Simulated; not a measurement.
C3H7S, doublet, at a GFN2-xTB geometry. Base run: HF/STO-3G run with an electronic-structure code.

Input for the program:
Input:
```yaml
crystal:
  periodic: [false, false, false]
  atoms:
    - {symbol: C, position_ang: [1.33343130, -1.05181077, 0.06783991]}
    - {symbol: C, position_ang: [0.02610474, -0.35944065, 0.20859558]}
    - {symbol: C, position_ang: [-1.23720516, -1.13468848, 0.08929924]}
    - {symbol: S, position_ang: [0.01194070, 1.34082542, -0.16796223]}
    - {symbol: H, position_ang: [1.46068380, -1.49000073, -0.92928836]}
    - {symbol: H, position_ang: [1.40513931, -1.86598336, 0.79053741]}
    - {symbol: H, position_ang: [2.15343639, -0.35722298, 0.23728319]}
    - {symbol: H, position_ang: [-2.07728088, -0.59270601, 0.52510079]}
    - {symbol: H, position_ang: [-1.48977413, -1.34989668, -0.95639772]}
    - {symbol: H, position_ang: [-1.13132823, -2.08851022, 0.60459467]}
    - {symbol: H, position_ang: [-1.24591292, 1.56675262, 0.22115735]}
basis:
  gaussian:
    orbitals: STO-3G
hamiltonian:
  xc: hf
magnetization: {spin_polarized: true, initial_magnetization: 1}
```

Variants of this job, named by their change:

```json
[
 {"change": "base", "ΔE vs base (kcal/mol)": "0.000", "<S^2>": "0.765"},
 {"change": "charge = 1; multiplicity = 3; reference = restricted open-shell", "ΔE vs base (kcal/mol)": "(withheld)", "<S^2>": "2.000"},
 {"change": "charge = 0; multiplicity = 6", "ΔE vs base (kcal/mol)": "439.9", "<S^2>": "8.764"},
 {"change": "charge = 0; multiplicity = 4", "ΔE vs base (kcal/mol)": "(withheld)", "<S^2>": "(withheld)"},
 {"change": "charge = 0; multiplicity = 4; reference = restricted open-shell", "ΔE vs base (kcal/mol)": "(withheld)", "<S^2>": "3.750"},
 {"change": "charge = -1; multiplicity = 1", "ΔE vs base (kcal/mol)": "157.5", "<S^2>": "0.000"},
 {"change": "charge = 1; multiplicity = 3", "ΔE vs base (kcal/mol)": "150.1", "<S^2>": "2.015"},
 {"change": "reference = restricted open-shell", "ΔE vs base (kcal/mol)": "2.32", "<S^2>": "0.750"},
 {"change": "charge = 1; multiplicity = 1", "ΔE vs base (kcal/mol)": "113.1", "<S^2>": "0.000"},
 {"change": "charge = 2; multiplicity = 2", "ΔE vs base (kcal/mol)": "444.7", "<S^2>": "0.758"}
]
```

Question: Fill in the missing entries.

Answer: 
- charge = 1; multiplicity = 3; reference = restricted open-shell, ΔE vs base (kcal/mol): 152.7
- charge = 0; multiplicity = 4, ΔE vs base (kcal/mol): 199.4
- charge = 0; multiplicity = 4, <S^2>: 3.780
- charge = 0; multiplicity = 4; reference = restricted open-shell, ΔE vs base (kcal/mol): 204.5

All states are at the same geometry, so the differences are vertical. Another spin state of an ion may lie lower. Anions depend strongly on diffuse functions, and one that lies above the neutral species isn't bound at this level. A row whose <S^2> is well above S(S+1) is a mixture of spin states.
